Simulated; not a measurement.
Two structures of CH$_{10}$F$_{2}$O$_{2}$Si$_{2}$, closed shell, reached by relaxing down either side of one saddle point (PBE0-D4/def2-TZVP). Energies are electronic, without zero-point energy. Computed with an electronic-structure code (basis: def2-TZVPP and def2-QZVPP); correlated methods freeze the cores. Extrapolation: Hartree–Fock as exp(−7.88 √X), correlation as X^−2.97. First:

```json
{"atom": "Si1", "x (Å)": "-0.2050", "y (Å)": "1.2527", "z (Å)": "-0.4722"}
{"atom": "Si2", "x (Å)": "1.7863", "y (Å)": "0.1021", "z (Å)": "-0.9221"}
{"atom": "F3", "x (Å)": "-1.4620", "y (Å)": "0.3124", "z (Å)": "-0.8626"}
{"atom": "F4", "x (Å)": "-0.3169", "y (Å)": "2.4585", "z (Å)": "-1.5232"}
{"atom": "C5", "x (Å)": "-0.4819", "y (Å)": "1.9466", "z (Å)": "1.2128"}
{"atom": "H6", "x (Å)": "-0.4279", "y (Å)": "-1.8563", "z (Å)": "0.7008"}
{"atom": "O7", "x (Å)": "0.1452", "y (Å)": "-1.2233", "z (Å)": "1.1729"}
{"atom": "H8", "x (Å)": "-1.3701", "y (Å)": "-2.9903", "z (Å)": "-1.2409"}
{"atom": "O9", "x (Å)": "-1.6642", "y (Å)": "-2.5030", "z (Å)": "-0.4680"}
{"atom": "H10", "x (Å)": "1.5060", "y (Å)": "-1.2526", "z (Å)": "-1.4662"}
{"atom": "H11", "x (Å)": "2.6329", "y (Å)": "-0.0029", "z (Å)": "0.2942"}
{"atom": "H12", "x (Å)": "2.5666", "y (Å)": "0.8481", "z (Å)": "-1.9510"}
{"atom": "H13", "x (Å)": "-0.5065", "y (Å)": "1.1390", "z (Å)": "1.9450"}
{"atom": "H14", "x (Å)": "-1.4281", "y (Å)": "2.4933", "z (Å)": "1.2420"}
{"atom": "H15", "x (Å)": "0.3213", "y (Å)": "2.6395", "z (Å)": "1.4756"}
{"atom": "H16", "x (Å)": "0.7928", "y (Å)": "-1.7436", "z (Å)": "1.6516"}
{"atom": "H17", "x (Å)": "-1.8888", "y (Å)": "-1.6203", "z (Å)": "-0.7886"}
```

Second:

```
atom    x (Å)    y (Å)    z (Å)
 Si1  -1.8678   0.8055   0.9769
 Si2   2.6855  -0.8338  -1.2255
  F3  -2.7875   1.5770   2.0182
  F4  -2.7643   0.6421  -0.3261
  C5  -0.3257   1.7066   0.6011
  H6  -0.6586  -1.5904  -0.0298
  O7  -1.5555  -0.6786   1.5864
  H8   1.9324   0.2478  -1.9080
  O9  -0.2895  -1.4918  -0.9155
 H10   2.4517  -2.1385  -1.8863
 H11   2.3181  -0.8894   0.2110
 H12   4.1368  -0.5091  -1.3172
 H13   0.2671   1.8526   1.5059
 H14  -0.5482   2.6839   0.1682
 H15   0.2656   1.1320  -0.1149
 H16  -2.2115  -1.0853   2.1556
 H17  -1.0487  -1.4307  -1.4999
```

**Question.** Which bonds change from the first to the second?

**Answer.** CH₆F₂Si₂ ([CH3][Si]([F])([F])[SiH3]) + H₂O + H₂O → CH₄F₂OSi ([CH3][Si]([OH])([F])[F]) + SiH₄ + H₂O; bonds formed: Si1–O7, Si2–H8, H6–O9; bonds broken: Si1–Si2, H6–O7, H8–O9.

**Question.** Give the saddle point's structure and its height above each. (Judge from chemistry; the value comes from the calculation.)

**Answer.** The calculation gives: 198.2 kJ/mol above the first and 304.1 kJ/mol above the second (CCSD(T) at an estimated basis limit (MP2 extrapolated from triple and quadruple zeta, plus CCSD(T) − MP2 in triple zeta)).
Si1  (-0.429, 0.584, 0.055)
Si2  (1.584, -0.385, -1.210)
F3  (-1.949, 0.283, -0.437)
F4  (-0.075, 1.670, -1.136)
C5  (-0.303, 1.792, 1.470)
H6  (-0.783, -1.933, 0.107)
O7  (-0.323, -0.882, 1.062)
H8  (-0.087, -1.298, -1.127)
O9  (-0.825, -2.213, -0.893)
H10  (2.233, -1.719, -1.034)
H11  (2.306, 0.535, -0.281)
H12  (1.778, 0.085, -2.603)
H13  (-0.877, 1.483, 2.347)
H14  (-0.646, 2.778, 1.155)
H15  (0.742, 1.890, 1.778)
H16  (-0.654, -0.756, 1.955)
H17  (-1.691, -1.915, -1.208)
(Å)

No T1 diagnostic of these runs exceeds 0.013.

Labels in which every atom is bracketed show which atoms are joined, not bond orders.

For scale, one of the runs: CCSD(T)/def2-TZVPP, 379 basis functions, launched by `dft run in.yaml --threads 4 --pin off --events-out ev --progress --plain --max-ram 46080MiB --backend cuda --devices 0, --max-vram 37GiB`. The run took 17 s on 4 CPU threads of an AMD EPYC 7R13 and a share of one NVIDIA H100 (shared host), with 0.91 GiB of host memory at its peak.
